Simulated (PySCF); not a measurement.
Si(F)2(Me)(SeH) (CH₄F₂SeSi), SMILES C[Si](F)(F)[SeH]. Atoms are numbered in the order given.

```xyz
9

C     -2.0967    -0.8847     0.3600
Si    -0.7289     0.3401     0.1797
F     -0.6463     1.2174     1.5352
F     -1.0459     1.3777    -1.0170
Se     1.2912    -0.5293    -0.3351
H     -1.8801    -1.5913     1.1754
H     -3.0398    -0.3669     0.5943
H     -2.2259    -1.4571    -0.5698
H      1.2604    -1.3974     0.8534
```
Charge 0, spin multiplicity 1.

Coordinates come from a PBE0-D3(BJ)/def2-SVP optimisation. The structure was generated by enumeration, and PubChem lists no compound with its InChIKey, so it may never have been made. The values are those of a single conformer.

The numbers are results of B3LYP/def2-TZVP run with PySCF, not measurements.

ESP charges are fitted to the potential on shells at 1.4 to 2.0 van der Waals radii. Atomic charges (e):

| atom | Mulliken | Löwdin | ESP fit | meta-Löwdin | IAO |
|---|---|---|---|---|---|
| C1 | -0.45 | -0.43 | -0.76 | -0.63 | -0.77 |
| Si2 | 0.79 | -0.20 | 0.74 | 1.35 | 1.50 |
| F3 | -0.32 | 0.01 | -0.29 | -0.50 | -0.53 |
| F4 | -0.32 | 0.01 | -0.22 | -0.50 | -0.53 |
| Se5 | -0.22 | 0.14 | -0.23 | -0.22 | -0.23 |
| H6 | 0.13 | 0.14 | 0.21 | 0.14 | 0.17 |
| H7 | 0.14 | 0.14 | 0.24 | 0.14 | 0.17 |
| H8 | 0.14 | 0.14 | 0.18 | 0.14 | 0.17 |
| H9 | 0.11 | 0.05 | 0.13 | 0.07 | 0.06 |

Computed Mayer and Wiberg (Löwdin basis) orders of the bonds:
```csv
bond,Mayer,Wiberg
C1–Si2,1.01,1.22
Si2–F3,1.09,1.69
Si2–F4,1.08,1.69
Si2–Se5,1.16,1.58
C1–H6,0.94,0.89
C1–H7,0.94,0.89
C1–H8,0.94,0.89
Se5–H9,0.95,1.00
```
